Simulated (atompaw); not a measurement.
# Pseudopotential generation for Dy: PAW (atompaw), PBE, scalar-relativistic.

atompaw 4.2.0.5 input, output lines left out:

```
Dy 66
GGA-PBE scalarrelativistic loggrid 2001 logderivrange -6 5 276
6 6 5 4 0 0
6 1 0
5 2 0.5
4 3 9.5
0 0 0
c
c
c
c
v
v
c
c
c
v
v
c
c
v
v
3
2.50 2.20 1.95 1.85
n
n
y
1.75
n
y
3.75
n
modrrkj vanderbiltortho besselshape
bessel
2.40
2.50
1.60
2.50
2.50
2.25
0.90
0.90
```

All-electron outer shells of the reference configuration (PBE, scalar-relativistic, ld1.x):

```tsv
shell	level (eV)	outermost node (bohr)	outermost maximum (bohr)
4p	-295.13	0.28	0.51
4d	-156.44	0.26	0.53
5s	-50.91	0.63	1.16
5p	-26.98	0.67	1.31
4f	-6.06	–	0.53
6s	-4.05	1.56	3.35
5d	-1.76	0.76	2.01
6p	-1.27	1.89	4.64
```

Estimate the cutoffs (Ry, on a coarse ladder) from which the occupation-weighted sum of valence levels, in a spherical-Bessel basis at the reference potential, stays within 10 and 1 mRy of its value at 400 Ry.

230 Ry and over 300 Ry.

What does a ghost test show?

No extra level below or beside the all-electron valence levels (s, p, d, f tested).

Is the overlap operator S = 1 + Σ q|β⟩⟨β| positive definite (Bessel basis up to 400 Ry)?

Yes: its lowest eigenvalue is 0.23 (d channel).

Which valence shell sets the plane-wave cutoff?

4f: its level needs 230 Ry to come within 1 mRy, against 18 Ry for 5p.

Cost: the atompaw run behind this took 59 s of wall time on one thread (processor not recorded).
